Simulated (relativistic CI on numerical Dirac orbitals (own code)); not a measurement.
# Radial parameters of Am XLV

Computed by Dirac-Coulomb-Breit CI, separate exchange-only KLI orbitals for each configuration, QED by a radiative potential, unscaled Slater integrals (own radial code, finite nucleus).

Slater integrals F^k, G^k are unscaled and averaged over j, outside the closed core [Ar] 3d10 4p6 4d10; ζ comes from projecting the Hamiltonian with its Breit term on Σ l·s of the shell.

- 4s2 4f5: F^2(4f,4f) = 362480, F^4(4f,4f) = 237450, F^6(4f,4f) = 174030, ζ(4f) = 38869 cm⁻¹; <r>(4f) = 0.2927, <r^2>(4f) = 0.09744 (bohr units).
- 4s2 4f4 5s: F^2(4f,4f) = 364940, F^4(4f,4f) = 239150, F^6(4f,4f) = 175320, ζ(4f) = 39479, G^3(4f,5s) = 47480 cm⁻¹; <r>(4f) = 0.291, <r^2>(4f) = 0.09629, <r>(5s) = 0.523, <r^2>(5s) = 0.3056 (bohr units).
- 4s2 4f4 5p: F^2(4f,4f) = 365110, F^4(4f,4f) = 239280, F^6(4f,4f) = 175420, ζ(4f) = 39540, F^2(4f,5p) = 147320, G^2(4f,5p) = 41611, G^4(4f,5p) = 40502, ζ(5p) = 638710 cm⁻¹; <r>(4f) = 0.2909, <r^2>(4f) = 0.09621, <r>(5p) = 0.5546, <r^2>(5p) = 0.3452 (bohr units).

Averages of the first 8 configurations, taken without configuration mixing, which lowers the lowest level and can move excited configurations by several eV; other configurations of the list can lie among them:

```csv
Configuration,Parity,States,Average energy above the lowest level (eV)
4s2 4f5,odd,2002,58.8
4s2 4f4 5s,even,2002,452.5
4s2 4f4 5p,odd,6006,610.9
4s2 4f3 5s2,odd,364,862.3
4s 4f6,even,6006,1231.6
4s2 4f3 5s 5p,even,4368,1016.6
4s2 4f3 5p2,odd,5460,1179.2
4s2 4f4 6s,even,2002,1104.6
```

The run behind this took 3 s (wall time) on one thread (processor not recorded).
